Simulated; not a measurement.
W(NtBu)2F2 (C₈H₁₈F₂N₂W), relaxed as a triplet with UKS PBE-D4/def2-SVP, starting from the PBE-D4/def2-SVP geometry of the neutral singlet. Force threshold 0.03 eV/Å.

In the def2 sets W takes a core potential; there is no spin–orbit coupling. At PBE-D4/def2-SVP a singlet of charge 0 lies 2.25 eV below the triplet, each at its own geometry.

Start:

```xyz
31

W     2.069    0.659   -0.092
N     0.663    1.700    0.116
C    -0.688    2.194    0.262
C    -1.495    1.259    1.183
C    -1.340    2.270   -1.134
C    -0.603    3.602    0.889
H    -0.998    1.158    2.169
H    -2.517    1.658    1.345
H    -1.586    0.250    0.736
H    -2.370    2.676   -1.061
H    -0.751    2.928   -1.803
H    -1.392    1.265   -1.597
H    -0.120    3.556    1.885
H    -0.003    4.276    0.245
H    -1.616    4.037    1.008
N     1.557   -1.024   -0.204
C     0.709   -2.196   -0.259
C    -0.445   -1.953   -1.251
C     0.162   -2.487    1.153
C     1.580   -3.376   -0.742
H    -0.049   -1.708   -2.257
H    -1.084   -2.855   -1.337
H    -1.081   -1.110   -0.916
H    -0.468   -3.400    1.148
H     0.994   -2.639    1.868
H    -0.453   -1.640    1.516
H     1.992   -3.168   -1.749
H     2.427   -3.541   -0.048
H     0.979   -4.308   -0.793
F     3.099    0.810    1.498
F     2.828    1.105   -1.777
```

| step | energy (eV) | largest force component (eV/Å) | SCF passes |
| --- | --- | --- | --- |
| 1 | -18799.8916 | 4.054 | 31 |
| 2 | -18800.3317 | 0.547 | 37 |
| 3 | -18800.3987 | 0.305 | 31 |
| 4 | -18800.4382 | 0.292 | 32 |
| 5 | -18800.4742 | 0.298 | 30 |
| 6 | -18800.5112 | 0.234 | 30 |
| 7 | -18800.5518 | 0.526 | 31 |
| 8 | -18800.6098 | 0.363 | 35 |
| 9 | -18800.6554 | 0.406 | 32 |
| 10 | -18800.6852 | 0.415 | 35 |
| 11 | -18800.7031 | 0.310 | 31 |
| 14 | -18800.7264 | 0.031 | 31 |
| 17 | -18800.7309 | 0.065 | 27 |
| 20 | -18800.7376 | 0.069 | 26 |
| 23 | -18800.7576 | 0.174 | 33 |
| 26 | -18800.8047 | 0.161 | 31 |
| 29 | -18800.8445 | 0.194 | 37 |
| 32 | -18800.8638 | 0.109 | 38 |
| 35 | -18800.9155 | 0.406 | 37 |
| 38 | -18801.1474 | 0.751 | 32 |
| 41 | -18801.3347 | 0.431 | 33 |
| 44 | -18801.4423 | 0.388 | 33 |
| 47 | -18801.4629 | 0.062 | 28 |
| 48 | -18801.4642 | 0.019 | 25 |

Force components are those of the run's own axes.

End:

Cartesian coordinates in Å:
```
W 1.804 0.499 0.706
N 0.417 1.452 0.011
C -0.730 2.306 -0.016
C -1.842 1.695 0.867
C -1.210 2.451 -1.474
C -0.305 3.686 0.548
H -1.492 1.582 1.912
H -2.740 2.346 0.860
H -2.130 0.695 0.487
H -2.092 3.121 -1.529
H -0.406 2.873 -2.108
H -1.495 1.463 -1.888
H 0.051 3.588 1.593
H 0.509 4.124 -0.062
H -1.171 4.379 0.533
N 0.973 -1.114 0.550
C 0.607 -2.368 -0.032
C -0.747 -2.150 -0.757
C 0.442 -3.413 1.092
C 1.682 -2.818 -1.046
H -0.646 -1.373 -1.540
H -1.072 -3.098 -1.231
H -1.526 -1.828 -0.038
H 0.124 -4.387 0.670
H 1.400 -3.559 1.630
H -0.317 -3.078 1.826
H 1.795 -2.068 -1.853
H 2.662 -2.938 -0.543
H 1.404 -3.790 -1.502
F 2.759 0.255 2.350
F 3.293 1.467 -0.014
```

By distances, no bond broke or formed. The bond that changes most is W1–N2, from 1.76 to 1.82 Å (atoms count from 1).

No frequencies were taken in this run, so the end may be a saddle point.

Hardware: 4 threads of Arm Neoverse V1 on a shared host. Wall time 9.4 min.
